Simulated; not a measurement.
Two isomers of C3H9NSi: A = `C=CCN[SiH3]`, B = `C=C[SiH2]NC`.

Program: an electronic-structure code. Geometries: PBE0-D4/def2-TZVP. ΔE: electronic, gas phase. CCSD(T)/CBS is the MP2 limit (def2-TZVPP, def2-QZVPP) plus CCSD(T) − MP2 in def2-TZVPP, frozen cores. DFT in def2-TZVPP. Each species was taken in one conformer, which may not be the lowest.

(1) Which is lower in electronic energy at CCSD(T)/CBS, and by how much? (Estimate.)

(2) Give E(B) − E(A) in kJ/mol with PBE0-D4, CCSD(T)/def2-TZVPP, LDA (SPW92), r2SCAN-D4, PBE-D4, B2PLYP, MP2/def2-TZVPP. (Best estimate.)

(3) Does the order hold for the free energy at 298.15 K (harmonic terms from PBE0-D4)? (Estimate.)

Largest T1 diagnostic: 0.011.

## Answers

(1) Computed: B, by 27.1 kJ/mol.

(2) The program gave: PBE0-D4 -26.4, CCSD(T)/def2-TZVPP -26.1, LDA (SPW92) -20.3, r2SCAN-D4 -27.9, PBE-D4 -26.2, B2PLYP -26.7, MP2/def2-TZVPP -26.5. None reverses the order clearly.

(3) The program gave: Yes: G(B) − G(A) = -23.0 kJ/mol, for one conformer each. Modes under 60 cm⁻¹, often nearly free rotors, make the harmonic entropy too high.

At CCSD(T), def2-SVP lies +10.0 kJ/mol from the extrapolated value and def2-TZVPP +1.0 kJ/mol. Leaving LDA and LC-ωPBE aside and taking each functional with its dispersion term where it has one, the values, not all of them listed here, spread over 2.7 kJ/mol, from r2SCAN-D4 to CAM-B3LYP-D4. LDA lies +5.5 kJ/mol from PBE without D4.

Wall times of runs on species here (14 atoms): PBE-D4/def2-TZVPP single point (2 runs), 1.8 to 3.4 s each; CAM-B3LYP-D4/def2-TZVPP single point (2 runs), 2.2 to 4.8 s each; MP2/def2-QZVPP single point (2 runs), 17 to 49 s each; CCSD(T)/def2-TZVPP single point (2 runs), 2.3 to 5.4 min each. They ran on 4 threads of Intel Xeon 6975P-C (where recorded). Some hosts were shared with other jobs. The program was a development build.
